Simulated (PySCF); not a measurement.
Molfile (atoms numbered from 1):
```
C4HF5
     RDKit          3D

 10  9  0  0  0  0  0  0  0  0999 V2000
    2.9332    0.2019    0.6312 F   0  0  0  0  0  0  0  0  0  0  0  0
    1.8066    0.4416   -0.0160 C   0  0  0  0  0  0  0  0  0  0  0  0
    0.6536   -0.1319    0.3529 C   0  0  0  0  0  0  0  0  0  0  0  0
    0.5970   -0.9634    1.3854 F   0  0  0  0  0  0  0  0  0  0  0  0
   -0.5993    0.1093   -0.3412 C   0  0  0  0  0  0  0  0  0  0  0  0
   -0.5142    0.9273   -1.3927 F   0  0  0  0  0  0  0  0  0  0  0  0
   -1.8009   -0.3997   -0.0327 C   0  0  0  0  0  0  0  0  0  0  0  0
   -2.0300   -1.2032    0.9673 F   0  0  0  0  0  0  0  0  0  0  0  0
   -2.8784   -0.1322   -0.7175 F   0  0  0  0  0  0  0  0  0  0  0  0
    1.8826    1.1292   -0.8586 H   0  0  0  0  0  0  0  0  0  0  0  0
  1  2  1  0
  2  3  2  0
  3  4  1  0
  3  5  1  0
  5  6  1  0
  5  7  2  3
  7  8  1  0
  7  9  1  0
  2 10  1  0
M  END
```

Geometry: PBE0-D3(BJ)/def2-SVP; GIAO absolute shieldings from PySCF 2.14.0 with density-fitted response routines, gas phase, non-relativistic, averaged over equivalent atoms.

At PBE0/6-31G (83 basis functions, 7.1 s wall time on 1 thread of an Arm Neoverse V2, shared host):
```tsv
atoms	σ (ppm)
F9	277.5
F8	294.1
F1	334.8
F4	348.6
F6	385.6
C7	47.6
C3	61.3
C2	63.5
C5	75.1
H10	25.75
```

**Question.** Estimate the result of repeating the calculation with PBE0/6-31G*.

**Answer.** 
| atoms | σ at PBE0/6-31G* | change |
| --- | --- | --- |
| F9 | 290.0 | +12.5 |
| F8 | 307.0 | +12.9 |
| F1 | 349.3 | +14.5 |
| F4 | 360.1 | +11.5 |
| F6 | 399.0 | +13.4 |
| C7 | 46.6 | -1.0 |
| C3 | 59.7 | -1.6 |
| C2 | 62.6 | -0.9 |
| C5 | 75.2 | +0.1 |
| H10 | 25.60 | -0.15 |

The largest change is at F1 (vinylic fluorine). Cost: 128 basis functions, 12 s wall time on 1 thread of an Arm Neoverse V2, shared host. The order of the carbon signals is the same at both levels.
